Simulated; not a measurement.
`[CH3][Ge]([F])([F])[Br]` + `N#CC(F)(F)F` → `[CH3][Ge]([F])([F])[C]#N` + `FC(F)(F)Br`  (formal exchange of groups at a Ge–Br bond)

Isolated molecules relaxed with PBE0-D4/def2-TZVP; ΔE leaves out vibrations. CCSD(T)/CBS is the MP2 limit (def2-TZVPP, def2-QZVPP) plus CCSD(T) − MP2 in def2-TZVPP, frozen cores. Functionals use def2-TZVPP. B3LYP here is the variant with VWN-RPA as its local correlation; programs differ in this. HSE06 is defined as in plane-wave codes. For Br, Ge outer-core shells are correlated without core-valence functions, which leaves a few kJ/mol of doubt a bond. Scalar relativity is left out up to krypton.

```
             level  ΔE (kcal/mol)  difference from CCSD(T)/CBS
       LDA (SPW92)           20.4                          0.8
            PBE-D4           19.9                          0.3
         revPBE-D4           19.3                         -0.3
           BLYP-D4           19.2                         -0.4
         r2SCAN-D4           20.2                          0.6
            B97M-V           20.8                          1.2
           PBE0-D4           20.8                          1.2
          B3LYP-D4           20.2                          0.6
        r2SCANh-D4           20.5                          0.9
          HSE06-D4           20.8                          1.2
          BHLYP-D4           21.4                          1.8
           ωB97X-V           19.6                          0.0
           ωB97M-V           19.5                         -0.1
          PBE-QIDH           20.9                          1.3
               PBE           19.9                          0.3
            revPBE           19.6                          0.0
              BLYP           19.2                         -0.4
              PBE0           20.8                          1.2
             B3LYP           20.1                          0.5
           r2SCANh           20.5                          0.9
           r2SCAN0           21.0                          1.4
             HSE06           20.8                          1.2
             BHLYP           21.1                          1.5
         CAM-B3LYP           19.8                          0.2
           LC-ωPBE           19.9                          0.3
RPA@PBE/def2-TZVPP           17.9                         -1.7
       HF/def2-SVP           24.7                          5.1
      MP2/def2-SVP           23.3                          3.7
     CCSD/def2-SVP           23.3                          3.7
  CCSD(T)/def2-SVP           22.8                          3.2
     HF/def2-TZVPP           22.2                          2.6
    MP2/def2-TZVPP           19.7                          0.1
SCS-MP2/def2-TZVPP           19.4                         -0.2
   CCSD/def2-TZVPP           19.7                          0.1
CCSD(T)/def2-TZVPP           19.3                         -0.3
     HF/def2-QZVPP           22.1                          2.5
    MP2/def2-QZVPP           19.8                          0.2
SCS-MP2/def2-QZVPP           19.5                         -0.1
     MP2/CBS(def2)           20.0                          0.4
    CCSD/CBS(def2)           20.0                          0.4
       CCSD(T)/CBS           19.6                            0
```

Largest T1 diagnostic among the species: 0.013.

At CCSD(T), def2-SVP lies +3.3 kcal/mol from the extrapolated value and def2-TZVPP −0.3 kcal/mol. From PBE to PBE0 (25 % exact exchange), in def2-TZVPP and without D4, ΔE moves by +0.9 kcal/mol.

CCSD(T)/CBS has its own doubt, a few kJ/mol and more with outer-core shells, so smaller differences from it don't rank the levels.

Wall times of runs on species here (5 to 9 atoms): revPBE-D4/def2-TZVPP single point (4 runs), 0.95 to 3.6 s each on 2 to 4 threads; BHLYP-D4/def2-TZVPP single point (4 runs), 1.4 to 6.5 s each on 2 to 4 threads; r2SCAN-D4/def2-TZVPP single point (4 runs), 2.6 to 8 s each on 2 to 4 threads; B97M-V/def2-TZVPP single point (4 runs), 3.7 to 16 s each on 2 to 4 threads; CCSD(T)/def2-QZVPP single point, 17 s on one NVIDIA H100 GPU, with 2 threads; CCSD(T)/def2-TZVPP single point (4 runs), 18 s to 8.4 min each on 2 to 4 threads. They ran on Arm Neoverse V1 or Arm Neoverse V2 (where recorded). Some hosts and some GPUs were shared, so the times are rough. The program was a development build.
